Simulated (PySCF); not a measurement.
A geometry optimisation on trans-Mo(NH3)2(CO)4, `[NH3]->[Mo](<-[NH3])(<-[C-]#[O+])(<-[C-]#[O+])(<-[C-]#[O+])<-[C-]#[O+]`.

Method: PBE0-D3(BJ)/def2-SVP geometry optimisation, gas phase, def2 core potentials past Kr (PySCF 2.14.0). Start geometry: GFN2-xTB. The input is one job of a driver script: a line of settings, then coordinates in Å.

Input:
```
{"job": {"xc": "PBE0", "basis": "def2-SVP", "d3": "d3bj", "grid": 1, "maxiter": 30, "shake": 0.03, "kind": "geom"}, "charge": 0, "multiplicity": 1}
Mo     0.061550    -0.075940     0.008370
N     -0.028790    -0.012820     2.345060
H     -0.516980     0.840500     2.671830
H      1.036370    -0.036170     2.705290
H     -0.539660    -0.823670     2.663130
N     -0.006190     0.014160    -2.366840
H      0.524040     0.814840    -2.705890
H     -0.898840     0.025930    -2.735400
H      0.472530    -0.815630    -2.648010
C      1.942510    -0.019080     0.023180
O      3.066890    -0.030870     0.033590
C     -1.933340     0.015440     0.021300
O     -3.178500     0.049190    -0.031480
C     -0.032580     1.959080     0.021980
O      0.022800     3.061230     0.015470
C     -0.012060    -1.907540     0.027150
O     -0.008280    -3.059260     0.011520
```

Output:
```
step   0  E = -633.65239990  max force = 0.156281
step   1  E = -633.71166375  max force = 0.045577
step   2  E = -633.71497300  max force = 0.014177
step   3  E = -633.71539097  max force = 0.004595
step   4  E = -633.71574913  max force = 0.005558
step   5  E = -633.71580617  max force = 0.001575
step   6  E = -633.71582086  max force = 0.001019
step   7  E = -633.71582251  max force = 0.000474
step   8  E = -633.71582709  max force = 0.000263
optimisation converged
```

Energies in Eh; «max force» is the largest Cartesian gradient component in Eh/bohr.

Question: How much energy does the optimisation release, in kJ/mol?

Answer: E(step 0) − E(last step) = 0.063427 Eh, which is 166.5 kJ/mol.

Question: Give the first gradient maximum in eV/Å.

Answer: With 1 Eh/bohr = 51.422 eV/Å, 8.036 eV/Å.

Summary of the converged run: final energy -633.71583 Eh after 8 steps; dipole 0.01 D.

Question: Give the final coordinates.

Answer: 0.083 Å rms from the input after alignment:
```
atom  x, y, z in Å
Mo1   -0.0018    0.0008    0.0049
N2    -0.0278   -0.0050    2.2955
H3    -0.4852    0.8223    2.6751
H4     0.9073   -0.0314    2.6982
H5    -0.5285   -0.8096    2.6691
N6     0.0244    0.0028   -2.2860
H7     0.5278    0.8054   -2.6604
H8    -0.9098    0.0313   -2.6908
H9     0.4799   -0.8264   -2.6635
C10    2.0185   -0.0111    0.0015
O11    3.1735   -0.0178    0.0017
C12   -2.0219    0.0145   -0.0142
O13   -3.1766    0.0221   -0.0446
C14    0.0104    2.0207    0.0158
O15    0.0168    3.1755    0.0277
C16   -0.0146   -2.0198    0.0106
O17   -0.0209   -3.1748    0.0196
```

Question: How long does this job take on one thread of an Intel Xeon Platinum 8259CL at 2.50 GHz, shared host with 96 logical CPUs at a one-minute load of 18? And the peak memory of the process?

Answer: About 5.1 min, with 0.95 GiB resident at the peak, the Python interpreter and its libraries included.
Labels such as C1 count atoms from 1, the log's own numbers from 0.
